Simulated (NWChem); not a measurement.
|  | SMILES | formula | geometry optimised at |
|---|---|---|---|
| A | [InH2][AsH2] | InAsH4 | PBE0/def2-SVP |
| B | [AlH2][AsH2] | AlAsH4 | PBE0/def2-SVP |
| C | [OH][InH][Cl] | InH2OCl | PBE0/def2-SVP |
| D | [OH][InH][Br] | InH2OBr | PBE0/def2-SVP |

Question: Rank by lowest singlet excitation energy, lowest first, as NWChem gives it at CAM-B3LYP/def2-SVPD, TDA; def2 core potentials past Kr. Flexible species stand in one conformer each, which need not be the lowest.

Answer: A (4.04 eV), B (4.43 eV), D (5.50 eV), C (5.88 eV)
